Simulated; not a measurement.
Q: Species: Fr+. Configuration: [Xe] 4f14 5d9.75 6s2 6p6 7s0.25 (fractional occupations, a model configuration). Calculated with a radial shooting solver on a logarithmic mesh with Libxc functionals: Dirac Kohn-Sham, PBE, spin-unpolarised, spherical densities, point nucleus; open shells fill j = l - 1/2 first. Some entries of the table are withheld. Estimate them.

orbital  occ.  eigenvalue (eV)  r(max) (bohr)  <1/r> (bohr^-1)
1s1/2       2        -101219.7            (1)            111.6
2s1/2       2        -18504.14        0.05273            27.89
2p1/2       2        -17805.81        0.03815            27.80
2p3/2       4        -14895.58        0.04646            21.36
3s1/2       2        -4569.505         0.1485            10.19
3p1/2       2        -4253.692         0.1380              (2)
3p3/2       4        -3593.290         0.1546              (3)
3d3/2       4        -3084.829            (4)            8.300
3d5/2       6        -2947.285            (5)            7.941
4s1/2       2        -1111.444         0.3321            4.350
4p1/2       2        -971.8866         0.3287            4.237
4p3/2       4        -804.8205         0.3617            3.654
4d3/2       4        -580.1624         0.3509            3.467
4d5/2       6        -549.0939         0.3606            3.341
4f5/2       6        -255.4304         0.3122            3.044
4f7/2       8        -247.8103         0.3165            2.996
5s1/2       2        -228.7347         0.7048            1.876
5p1/2       2        -177.5269         0.7311            1.760
5p3/2       4        -141.6530         0.8040            1.547
5d3/2       4         -67.8525         0.8920            1.305
5d5/2    5.75         -62.8476         0.9178            1.259
6s1/2       2         -35.0205          1.575           0.7496
6p1/2       2         -22.0575          1.764           0.6428
6p3/2       4         -17.2570          1.983           0.5584
7s1/2    0.25          -6.4496          4.108           0.2694
6d3/2       0          -4.7635          3.083           0.3179
6d5/2       0          -4.5349          3.233           0.3037
7p1/2       0          -4.2524          5.124           0.2137
7p3/2       0          -3.7529          5.721           0.1933

A: 
(1) 1s1/2 r(max) (bohr): 0.008939
(2) 3p1/2 <1/r> (bohr^-1): 10.09
(3) 3p3/2 <1/r> (bohr^-1): 8.398
(4) 3d3/2 r(max) (bohr): 0.1195
(5) 3d5/2 r(max) (bohr): 0.1239

The run behind this took 0.29 s on one thread (processor not recorded).
